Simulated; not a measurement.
`C[N](C)[Ga]([F])[SH]` + `COB(F)F` → `C[O][Ga]([F])[SH]` + `CN(C)B(F)F`  (redistribution)

Gas-phase electronic energies from the program, PBE0-D4/def2-TZVP geometries. CBS: MP2 limit from def2 TZ/QZ plus the TZ coupled-cluster correction, frozen cores. Functionals use def2-TZVPP. B3LYP here is the variant with VWN-RPA as its local correlation; programs differ in this. For Ga outer-core shells are correlated without core-valence functions, which leaves a few kJ/mol of doubt a bond. Scalar relativity is left out up to krypton. One conformer a species, not always the lowest.

```csv
level,ΔE (kcal/mol),difference from CCSD(T)/CBS
PBE-D4,-0.9,-1.1
r2SCAN-D4,-0.8,-1.0
B3LYP-D4,-0.6,-0.8
ωB97X-V,-1.0,-1.2
ωB97M-V,-0.8,-1.0
B2PLYP,-0.9,-1.1
PBE,-1.4,-1.6
PBE0,-1.0,-1.2
B3LYP,-1.3,-1.5
MP2/def2-TZVPP,0.1,-0.1
SCS-MP2/def2-TZVPP,-0.3,-0.5
CCSD(T)/def2-TZVPP,-0.2,-0.4
HF/def2-QZVPP,-0.7,-0.9
SCS-MP2/def2-QZVPP,-0.2,-0.4
HF/CBS(def2),-0.7,-0.9
MP2/CBS(def2),0.4,0.2
CCSD(T)/CBS,0.2,0
```

Largest T1 diagnostic among the species: 0.014.

The D4 term adds +0.8 kcal/mol with B3LYP and +0.5 kcal/mol with PBE0; it sums over pairs of atoms, weighted by their polarisabilities, and B3LYP, whose exchange is more repulsive, gets the larger term.

CCSD(T)/CBS has its own doubt, a few kJ/mol and more with outer-core shells, so smaller differences from it don't rank the levels.

Wall-clock times of runs on species here: PBE0-D4/def2-TZVP vibrational analysis (3 runs), 81 s to 3.2 min each. They ran on 2 to 4 threads of AMD EPYC 7R13 or Arm Neoverse V1 (where recorded), plus one NVIDIA H100 GPU for one of the runs. Some shared hosts and GPUs; development build.
